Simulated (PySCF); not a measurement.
Species: [(Me)3Ti]2S, C6H18STi2. The columns A, B, C and D hold Mulliken, IAO, Hirshfeld and ESP-fitted charges (e) of one PBE0/pcSseg-1 (pcSseg-2 on Ti) density (PySCF), in a shuffled order. Coordinates in Å (PBE0-D3(BJ)/def2-SVP); the density's dipole moment is (0.81, 1.12, -0.34) D.

```csv
atom,x,y,z,A,B,C,D
Ti1,1.224,-1.324,-0.026,+1.154,+1.327,+0.869,+0.546
C2,1.911,-3.171,-0.563,-0.703,-0.762,-0.656,-0.262
C3,1.526,-0.133,-1.669,-0.966,-0.780,-0.677,-0.262
C4,2.414,-0.635,1.493,-0.867,-0.784,-0.691,-0.267
S5,-0.978,-1.486,0.536,-0.603,-0.680,-0.618,-0.258
Ti6,-1.648,0.676,0.287,+1.147,+1.329,+0.887,+0.545
C7,-2.066,1.149,-1.662,-0.870,-0.777,-0.676,-0.265
C8,-0.286,2.034,0.999,-0.963,-0.783,-0.687,-0.263
C9,-3.378,0.979,1.328,-0.679,-0.765,-0.660,-0.263
H10,1.777,-3.888,0.264,+0.158,+0.152,+0.161,+0.044
H11,1.354,-3.522,-1.448,+0.149,+0.152,+0.161,+0.044
H12,2.984,-3.086,-0.811,+0.156,+0.145,+0.155,+0.042
H13,2.606,-0.183,-1.899,+0.227,+0.146,+0.161,+0.042
H14,0.956,-0.546,-2.518,+0.206,+0.150,+0.171,+0.043
H15,1.243,0.921,-1.515,+0.223,+0.146,+0.165,+0.040
H16,2.971,-1.492,1.911,+0.199,+0.149,+0.164,+0.042
H17,3.134,0.101,1.093,+0.199,+0.145,+0.157,+0.040
H18,1.814,-0.167,2.291,+0.166,+0.153,+0.163,+0.040
H19,-2.446,2.185,-1.706,+0.203,+0.143,+0.157,+0.040
H20,-2.840,0.458,-2.039,+0.181,+0.151,+0.163,+0.042
H21,-1.165,1.061,-2.291,+0.182,+0.149,+0.161,+0.039
H22,-0.415,2.086,2.094,+0.213,+0.150,+0.164,+0.043
H23,0.768,1.804,0.774,+0.216,+0.146,+0.167,+0.039
H24,-0.543,3.015,0.559,+0.225,+0.146,+0.160,+0.042
H25,-3.241,0.695,2.385,+0.137,+0.152,+0.162,+0.043
H26,-3.640,2.050,1.264,+0.151,+0.145,+0.156,+0.042
H27,-4.189,0.375,0.888,+0.157,+0.152,+0.161,+0.044
```

Task: Which column most likely holds the ESP-fitted charges?

Result: A. Σ q r misses the density's dipole by 0.08 D (A), 0.40 D (B), 1.27 D (D), 1.35 D (C). Charges fitted to the outside potential are the only set here that is tied to the molecule's multipoles.

Task: And the Hirshfeld charges?

Result: D. The mean sizes are 0.136 e (D), 0.346 e (C), 0.395 e (B), 0.419 e (A), and Hirshfeld charges are commonly the smallest of these schemes.

As computed, A = ESP-fitted, B = IAO, C = Mulliken, D = Hirshfeld. Hydrogens on carbon: ESP-fitted +0.14 to +0.23, IAO +0.14 to +0.15, Mulliken +0.15 to +0.17, Hirshfeld +0.04 to +0.04 e.

The Hirshfeld scheme weights the molecular density at each point by an atom's share of the summed free-atom densities. The Mulliken scheme counts on each atom the diagonal of the density matrix times the overlap matrix over that atom's basis functions.

Geometry: PBE0-D3(BJ)/def2-SVP; no solvent, vibrations or thermal averaging.

The run behind these numbers computed NMR shieldings as well. The run took 2.0 min wall, 4.4 min CPU (grids of density and orbitals included) on 2 threads, Intel Xeon Platinum 8559C (x86_64), no GPU, shared host, and the process peaked at 2.7 GiB of memory.
